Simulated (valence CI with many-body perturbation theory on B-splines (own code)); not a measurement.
# Rg6+: magnetic and hyperfine properties of the levels

Calculated by configuration interaction combined with many-body perturbation theory (CI+MBPT): five valence electrons over a frozen Dirac-Fock core [Rn] 5f14, radial functions for each j: 7 s, 7 p, 8 d, 6 f, 4 g, 1 h, with the one-electron correlation potential Σ1 (screened to all orders), the two-electron term Σ2, the three-electron term Σ3, Breit, model QED; selected single and double excitations, second order for the rest, scaled by the run's own slope (own B-spline code, finite nucleus).

No measured spectrum was set against this ion. As an estimate, terms of the open shell hold to 2 to 4 % of their energy, and close levels can change places; different configurations can be misplaced against each other by 1,000 to 8,000 cm⁻¹. Core correlation moves these levels by up to 13000 cm⁻¹, and in measured spectra 5 to 20 % of such shifts remained as error; rates that hang on mixing are uncertain with them. Among the levels kept, up to 900 cm⁻¹ of a level comes from second order outside the variational space, and about a tenth of that is noise between levels of different J, which matters for small intervals. Only levels of the ground parity were solved; by the run's estimate the other parity begins above the list, which can be wrong where configurations are misplaced. The start configuration was taken from a lighter ion of the sequence.

A/g_I is the dipole constant over the nuclear g factor μ/I (μ in nuclear magnetons, uniformly magnetised nucleus), B/Q the quadrupole constant per barn. Both hold the static response of the core; the bare values leave it out. Large factors of s and p1/2 electrons are usually good to 5 to 10 %; those of open d and f shells near neutrality can be off by tens of per cent, and small factors of p3/2, d and f electrons come from cancelling terms and can be off by a factor of two or in sign, in half-filled shells by more. B is blank for J = 1/2, where it vanishes, and for nearly pure S terms. Energies count from the lowest level.

Levels are named by their leading jj configuration (3d3/2^4 stands for four electrons in 3d with j = 3/2), which in mixed levels can hold well under half, so a name can repeat and another be missing. Letters in brackets count levels of one name in rising energy.

| Level | E (cm⁻¹) | g | A/g_I (MHz) | A/g_I bare | B/Q (MHz/b) | B/Q bare |
| --- | --- | --- | --- | --- | --- | --- |
| (6d3/2^4 6d5/2) J=5/2 | 0.0 | 1.483 | -4160 | 1120 | 2400 | 1450 |
| (6d3/2^3 6d5/2^2) J=5/2 [a] | 19825 | 1.282 | -1440 | 416 | 1370 | 895 |
| (6d3/2^3 6d5/2^2) J=7/2 [a] | 30633 | 1.163 | -170 | 1480 | 3750 | 3140 |
| (6d3/2^3 6d5/2^2) J=3/2 [a] | 30800 | 1.249 | -148 | 3510 | 2700 | 2160 |
| (6d3/2^3 6d5/2^2) J=11/2 | 33829 | 1.138 | -269 | 2110 | -610 | -1120 |
| (6d3/2^3 6d5/2^2) J=1/2 | 33863 | 2.006 | 69200 | 68000 |  |  |
| (6d3/2^3 6d5/2^2) J=9/2 | 36210 | 1.153 | -389 | 1800 | 3380 | 2690 |
| (6d3/2^3 6d5/2^2) J=5/2 [b] | 36323 | 1.164 | -1600 | 882 | 282 | 449 |
| (6d3/2^3 6d5/2^2) J=7/2 [b] | 42625 | 1.092 | -640 | 1550 | -3400 | -2930 |
| (6d3/2^4 7s) J=1/2 | 48941 | 2.286 | 113000 | 110000 |  |  |
| (6d3/2^2 6d5/2^3) J=5/2 [a] | 49888 | 1.257 | -371 | 911 | 250 | -12.6 |
| (6d3/2^3 6d5/2^2) J=3/2 [b] | 50476 | 0.812 | 880 | 2040 | -3060 | -2590 |
| (6d3/2^2 6d5/2^3) J=7/2 [a] | 55796 | 1.220 | -614 | 1620 | -63.5 | 21.4 |
| (6d3/2^2 6d5/2^3) J=1/2 [a] | 58724 | 0.843 | 21400 | 22200 |  |  |
| (6d3/2^2 6d5/2^3) J=9/2 [a] | 58786 | 1.154 | 1960 | 3640 | -743 | -606 |
| (6d3/2^2 6d5/2^3) J=11/2 | 58821 | 1.078 | 787 | 2200 | 108 | -52.6 |
| (6d3/2^2 6d5/2^3) J=3/2 [a] | 60087 | 1.327 | 16800 | 17100 | 546 | 327 |
| (6d3/2^2 6d5/2^3) J=5/2 [b] | 62450 | 0.986 | 1230 | 2130 | -294 | -189 |
| (6d3/2^2 6d5/2^3) J=13/2 | 64502 | 1.077 | 505 | 2240 | -6.00 | -107 |
| (6d3/2^3 6d5/2 7s) J=3/2 [a] | 65737 | 1.597 | 44500 | 43700 | 644 | 492 |
| (6d3/2^2 6d5/2^3) J=7/2 [b] | 68314 | 1.023 | 2620 | 4300 | 942 | 781 |
| (6d3/2^2 6d5/2^3) J=5/2 [c] | 69592 | 1.127 | 10000 | 10800 | 752 | 559 |
| (6d3/2^2 6d5/2^3) J=9/2 [b] | 70036 | 1.119 | 1010 | 2780 | 501 | 555 |
| (6d3/2^2 6d5/2^3) J=1/2 [b] | 73257 | 1.679 | -1350 | 3460 |  |  |
| (6d3/2^2 6d5/2^3) J=3/2 [b] | 73817 | 0.855 | -1660 | -477 | 425 | 398 |
| (6d3/2^3 6d5/2 7s) J=5/2 [a] | 74530 | 1.445 | 27000 | 27500 | 2340 | 1720 |
| (6d3/2^2 6d5/2^3) J=7/2 [c] | 75401 | 1.044 | -7.60 | 1930 | -1660 | -1200 |
| (6d3/2^3 6d5/2 7s) J=7/2 [a] | 78755 | 1.328 | 16600 | 18000 | 2390 | 1440 |
| (6d3/2^3 6d5/2 7s) J=9/2 | 78828 | 1.230 | 19800 | 20500 | 498 | -206 |
| (6d3/2^3 6d5/2 7s) J=1/2 | 82699 | 1.410 | -6040 | -5540 |  |  |
| (6d3/2^2 6d5/2^3) J=9/2 [c] | 85490 | 1.170 | 5210 | 6930 | 348 | 280 |
| (6d3/2 6d5/2^4) J=5/2 [a] | 85605 | 1.286 | 1020 | 3130 | -1020 | -806 |
| (6d3/2^3 6d5/2 7s) J=3/2 [b] | 87295 | 1.023 | -15400 | -12600 | -339 | -217 |
| (6d3/2^3 6d5/2 7s) J=7/2 [b] | 88478 | 0.990 | -9240 | -7170 | -280 | -472 |
| (6d3/2^3 6d5/2 7s) J=5/2 [b] | 90933 | 0.953 | -17800 | -15000 | 1120 | 996 |
| (6d3/2 6d5/2^4) J=7/2 [a] | 92289 | 1.180 | 1360 | 3250 | -4040 | -3440 |
| (6d3/2 6d5/2^4) J=3/2 | 93658 | 0.917 | -3190 | -3220 | -2140 | -1800 |
| (6d3/2^2 6d5/2^3) J=5/2 [d] | 94975 | 1.112 | 3360 | 3770 | 1470 | 1410 |
| (6d3/2 6d5/2^4) J=11/2 | 96531 | 1.073 | 1800 | 3160 | 663 | 1090 |
| (6d3/2^2 6d5/2^3) J=3/2 [c] | 97808 | 1.157 | -7580 | -4550 | -380 | -127 |

Run time: the calculation behind this took 11 min of wall time on one thread of Intel Xeon at 2.3 GHz. The host was shared, so the time is rough.
